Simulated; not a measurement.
Task: Neutral actinium: order these configurations by energy. All-electron calculation, scalar-relativistic Kohn-Sham, PBE, spin-polarised, spherical densities, finite nucleus; Fermi nuclear charge, rms radius of each element as measured or else 0.836 A^(1/3) + 0.57 fm. Program: a radial shooting solver on a logarithmic mesh with Libxc functionals. Open shells are filled with parallel spins first. [Rn] 6d1 7s1 7p1; [Rn] 6d1 7s2; [Rn] 6d2 7s1; [Rn] 7s2 7p1.

Result: From the lowest, in eV above it: [Rn] 6d1 7s2 0.000; [Rn] 6d2 7s1 0.899; [Rn] 7s2 7p1 1.412; [Rn] 6d1 7s1 7p1 2.138.

Time and hardware: 4 timed runs behind this took 0.31 to 3.9 s of wall time each, on one thread (processor not recorded).
